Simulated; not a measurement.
Reactions of `C[Se][GeH3]`.

Calculated with an electronic-structure code (gas phase, PBE0-D4/def2-TZVP geometries, no zero-point term in ΔE). CCSD(T)/CBS is the MP2 limit (def2-TZVPP, def2-QZVPP) plus CCSD(T) − MP2 in def2-TZVPP, frozen cores. This one scheme is used for every species. DFT in def2-TZVPP. For Ga, Ge, Se outer-core shells are correlated without core-valence functions, which leaves a few kJ/mol of doubt a bond. Scalar relativity is left out up to krypton. One conformer a species, not always the lowest.

```csv
reaction,MP2/CBS(def2) (kJ/mol),CCSD/CBS(def2) (kJ/mol),B97M-V (kJ/mol),PBE-D4 (kJ/mol),CCSD(T)/CBS(def2) (kJ/mol)
`C[Se][GeH3]` → `C[SeH]` + `[GeH2]`,247,221,227,225,227
`C[Se][GeH3]` + `[F][AlH2]` → `C[Se][AlH][F]` + GeH₄,-63,-64,-61,-64,-64
`C[Se][GeH3]` + `CSS` → `CS[S][GeH3]` + `C[SeH]`,9,10,4,8,9
`C[Se][GeH3]` + `[F][GaH2]` → `C[Se][GaH][F]` + GeH₄,-54,-55,-53,-55,-56
```

Largest T1 diagnostic: 0.014, for `[F][GaH2]`.

Wall times of runs on species here: PBE0-D4/def2-TZVP vibrational analysis (10 runs), 3 s to 2.3 min each. They ran on 2 to 4 threads of Arm Neoverse V1 or Arm Neoverse V2 (where recorded). Some shared hosts; development build.
